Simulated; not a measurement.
`C[N](C)[Sn]([OH])([N](C)C)[N](C)C` + `CO[Si](N)(F)[SiH3]` → `C[N](C)[Sn]([F])([N](C)C)[N](C)C` + `CO[Si](N)(O)[SiH3]`  (redistribution)

Computed with an electronic-structure code on PBE0-D4/def2-TZVP structures; ΔE is electronic, products minus reactants. CBS: MP2 limit from def2 TZ/QZ plus the TZ coupled-cluster correction, frozen cores. Functionals use def2-TZVPP. Elements past krypton have def2 core potentials. For Sn outer-core shells are correlated without core-valence functions, which leaves a few kJ/mol of doubt a bond. Each species was taken in one conformer, which may not be the lowest.

(1) Is it downhill or uphill in electronic energy at CCSD(T)/CBS, and by how much? (An estimate is asked.)

(2) What do these levels give: B2PLYP, PBE, MP2/def2-TZVPP, HF/def2-QZVPP, SCS-MP2/def2-QZVPP, CCSD/CBS(def2)? (Estimate.)

Largest T1 diagnostic among the species: 0.012.

Answers

(1) The calculation gave: Uphill: ΔE = +0.05 eV.

(2) The program gave: B2PLYP 0.05, PBE 0.01, MP2/def2-TZVPP 0.09, HF/def2-QZVPP 0.01, SCS-MP2/def2-QZVPP 0.07, CCSD/CBS(def2) 0.05 eV.

In def2-TZVPP, CCSD(T) changes the Hartree–Fock value by +0.06 eV (the triples alone add +0.00 eV) and MP2 changes it by +0.07 eV.

Wall-clock times of runs on species here (14 to 30 atoms): PBE0-D4/def2-TZVPP single point (4 runs), 2.3 to 8 s each; CCSD(T)/def2-TZVPP single point (4 runs), 8 s to 2.1 min each. They ran on one NVIDIA H100 GPU, with 2 to 11 threads of AMD EPYC 7R13. The hosts and some GPUs were shared, and the program was a development build.
